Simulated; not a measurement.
Compare A (`C[SiH2]N[SiH2]F`) with its isomer B (`F[SiH2]NC[SiH3]`).

Isolated molecules relaxed with PBE0-D4/def2-TZVP; ΔE leaves out vibrations. CCSD(T)/CBS is the MP2 limit (def2-TZVPP, def2-QZVPP) plus CCSD(T) − MP2 in def2-TZVPP, frozen cores. DFT in def2-TZVPP. B3LYP here is the variant with VWN-RPA as its local correlation; programs differ in this. Each species was taken in one conformer, which may not be the lowest.

(1) Which is lower in electronic energy at CCSD(T)/CBS, and by how much? (Estimate.)

(2) Give E(B) − E(A) in kJ/mol with PBE0-D4, PBE-D4, r2SCAN-D4, B3LYP-D4, B2PLYP, HF/def2-TZVPP, CCSD/def2-TZVPP. (An estimate is asked.)

Largest T1 diagnostic: 0.011.

Answers

(1) Computed: A, by 160.3 kJ/mol.

(2) Computed: PBE0-D4 151.7, PBE-D4 146.1, r2SCAN-D4 159.6, B3LYP-D4 154.0, B2PLYP 160.5, HF/def2-TZVPP 166.6, CCSD/def2-TZVPP 159.5. None reverses the order clearly.

From PBE to PBE0 (25 % exact exchange), in def2-TZVPP and without D4, E(B) − E(A) moves by +5.3 kJ/mol.

Wall times of runs on species here (13 atoms): PBE-D4/def2-TZVPP single point (2 runs), 1.6 s each; PBE0-D4/def2-TZVP vibrational analysis, 1.8 min. They ran on 4 threads of Intel Xeon 6975P-C or Intel Xeon Platinum 8581C. The hosts were shared, so the times are rough. The program was a development build.
